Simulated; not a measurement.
Total energies of C₁₀H₂₈Si₁₁, a nanocrystal cut from wurtzite SiC (hydrogen-capped) from the program at HF/def2-TZVP, gas phase (1 Eh = 27.2114 eV = 2625.5 kJ/mol). The reference geometry is relaxed at PBE-D4/def2-SVP.

Cartesian coordinates in Å:
```
Si 2.492 0.949 2.691
C 1.490 -0.608 2.248
Si -1.926 0.710 2.508
C -2.865 -0.900 2.121
Si 0.221 2.705 1.494
C 2.075 2.305 1.421
C -0.773 1.142 1.056
Si 0.422 -0.312 0.712
Si -2.442 -1.522 0.382
C -0.582 -1.880 0.271
Si 2.556 1.722 -0.321
C 1.556 0.160 -0.754
Si 2.760 -1.265 -1.133
Si -0.087 -2.515 -1.447
C 1.776 -2.856 -1.484
Si -1.854 1.428 -0.493
C -2.821 -0.176 -0.904
C -0.724 1.871 -1.946
Si 0.473 0.447 -2.301
Si -2.394 -0.817 -2.638
C -0.525 -1.143 -2.687
H 2.141 1.429 4.076
H 3.971 0.657 2.651
H 0.838 -0.895 3.099
H 2.176 -1.460 2.059
H -1.121 0.562 3.775
H -2.895 1.847 2.716
H -2.602 -1.686 2.862
H -3.960 -0.734 2.202
H -0.146 3.176 2.881
H -0.104 3.835 0.545
H 2.652 3.225 1.664
H -3.233 -2.770 0.070
H -0.332 -2.666 1.019
H 4.034 1.416 -0.368
H 2.301 2.821 -1.325
H 3.698 -1.467 0.031
H 3.598 -0.889 -2.330
H -0.853 -3.773 -1.779
H 2.018 -3.632 -0.726
H 2.061 -3.272 -2.473
H -2.835 2.539 -0.208
H -3.910 0.047 -0.867
H -0.156 2.797 -1.717
H -1.337 2.080 -2.849
H 1.368 0.768 -3.473
H -3.154 -2.090 -2.926
H -2.794 0.183 -3.696
H -0.254 -1.494 -3.708
```

```
                 state   geometry  energy (Eh)
      charge 0 singlet  reference  -3573.74831
      charge 1 doublet  reference  -3573.42427
     charge -1 doublet  reference  -3573.65835
free Si atom (triplet)          –   -288.85079
 free C atom (triplet)          –    -37.69248
 free H atom (doublet)          –     -0.49981
```

Single mean-field runs in def2-TZVP are fitted with def2-universal-jkfit.

Problem. Work out the vertical ionisation energy to the doublet.

Solution. E(charge 1 doublet) − E(charge 0 singlet) = -3573.42427 − (-3573.74831) = 0.32404 Eh = 8.82 eV. For comparison, −ε of the highest occupied level is 10.10 eV at this level, 1.28 eV more.

Problem. Work out the vertical electron affinity, to the doublet.

Solution. E(charge 0 singlet) − E(charge -1 doublet) = -3573.74831 − (-3573.65835) = -0.08996 Eh = -2.45 eV; negative, so the extra electron isn't bound. The basis lacks diffuse functions, which makes affinities too small.

Problem. Give the fundamental gap IE − EA, the Mulliken electronegativity (IE + EA)/2 and the hardness (IE − EA)/2.

Solution. From the values in Eh: IE − EA = 0.32404 − (-0.08996) = 0.41400 Eh = 11.27 eV; (IE + EA)/2 = 3.18 eV; (IE − EA)/2 = 5.63 eV. The HOMO–LUMO gap of the same run is 13.04 eV, 1.77 eV larger than the fundamental gap.

Problem. What is the binding energy per atom against free atoms?

Solution. Atoms: 11 × (-288.85079) + 10 × (-37.69248) + 28 × (-0.49981) = -3568.27817 Eh. Binding: -3568.27817 − (-3573.74831) = 5.47014 Eh = 148.85 eV, or 3.04 eV for each of 49 atoms (no zero-point energy, no counterpoise term).

At HF/def2-TZVP the highest occupied level of the charge -1 doublet lies above zero (up to 1.65 eV). By energy differences it is unbound by 2.45 eV (vertical, against the charge 0 singlet, at HF/def2-TZVP) and held by the finite basis.

Cost: 3 timed runs behind this (inputs of 49 atoms) took 8 to 28 s of wall time each, on one NVIDIA H100 GPU, with 2 threads of AMD EPYC 7R13. Launch command: `dft run in.yaml --threads 2 --pin off --events-out ev --progress --plain --max-ram 32768MiB --backend cuda --devices 0, --max-vram 18GiB`. The hosts and some GPUs were shared with other jobs. The program was a development build.
